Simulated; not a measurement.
`FC(F)C[SiH3]`. Total charge 0; spin multiplicity 1.

Z-matrix (Å, degrees):
```
C
F 1 1.361
C 1 1.500 2 110.8
F 1 1.363 2 106.6 3 120.3
H 1 1.095 2 107.3 3 -124.7
Si 3 1.887 1 114.2 2 176.4
H 3 1.094 1 108.4 2 53.9
H 3 1.094 1 108.3 2 -62.3
H 6 1.486 3 108.4 1 169.6
H 6 1.488 3 109.5 1 50.9
H 6 1.483 3 111.3 1 -70.1
```

(1) List the harmonic frequencies (cm⁻¹, unscaled) at PBE0-D4/def2-TZVP. (An estimate is asked.)

(2) Is this a minimum?

(3) Give the ideal-gas thermochemistry at 298.15 K and 1 bar (rigid rotor, harmonic oscillator; point group C1, symmetry number 1).

Answers

(1) The program gave: 75, 131, 163, 369, 437, 522, 572, 615, 769, 840, 924, 944, 950, 989, 1086, 1146, 1212, 1225, 1382, 1409, 1444, 2223, 2235, 2251, 3065, 3071, 3124.

(2) Yes, all 27 modes are real.

(3) Zero-point energy 198.4 kJ/mol; H(298) − E = 218.0 kJ/mol; entropy 336.4 J/(mol·K), of which translation 165.8, rotation 111.9, vibration 58.7; G(298) − E = 117.7 kJ/mol. Modes under 100 cm⁻¹ are hindered rotations or soft bends, so the harmonic entropy is rough.

Wall times of runs on this molecule (11 atoms): PBE0-D4/def2-TZVP relaxation, 21 s; PBE0-D4/def2-TZVP vibrational analysis, 2.1 min. They ran on 4 threads of Arm Neoverse V2. The hosts were shared with other jobs. The program was a development build.
